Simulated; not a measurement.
Species: Sg2+. Configuration: [Rn] 5f14 6d3 7s1.

All-electron calculation, scalar-relativistic Kohn-Sham, PBEsol, spin-unpolarised, spherical densities, finite nucleus; Fermi nuclear charge, rms radius 5.97 fm (estimated from 0.836 A^(1/3) + 0.57 fm). Program: a radial shooting solver on a logarithmic mesh with Libxc functionals.

Energy parts (eV):
| part | energy |
|---|---|
| total | -1100546.97 |
| kinetic | 1394012.34 |
| electron-nucleus | -2875495.45 |
| Hartree | 397389.27 |
| exchange-correlation | -16453.13 |

Orbitals (lengths in bohr, moments of r in powers of bohr; <r^-3> diverges for s and p1/2):
| orbital | occ. | eigenvalue (eV) | <r^-3> |
|---|---|---|---|
| 1s | 2 | -165667.7 | - |
| 2s | 2 | -32853.04 | - |
| 2p | 6 | -25617.42 | 89180 |
| 3s | 2 | -8673.703 | - |
| 3p | 6 | -6725.334 | 22910 |
| 3d | 10 | -5397.808 | 2178 |
| 4s | 2 | -2405.372 | - |
| 4p | 6 | -1773.129 | 6479 |
| 4d | 10 | -1267.357 | 576.1 |
| 4f | 14 | -776.1331 | 134.5 |
| 5s | 2 | -597.0052 | - |
| 5p | 6 | -390.1160 | 1765 |
| 5d | 10 | -211.3908 | 134.8 |
| 5f | 14 | -47.9143 | 19.79 |
| 6s | 2 | -108.8293 | - |
| 6p | 6 | -58.3963 | 296.7 |
| 6d | 3 | -20.2162 | 11.27 |
| 7s | 1 | -21.8081 | - |

The highest occupied level is 6d at -20.216 eV. Summed over all electrons, <r^2> = 60.81 bohr^2, which gives a Langevin (diamagnetic) susceptibility term of -48.2 x 10^-6 cm^3/mol. The density falls to 0.001 e/bohr^3 at r = 4.07 bohr.

The calculation behind this needed 0.1 s of wall time on one thread (processor not recorded).
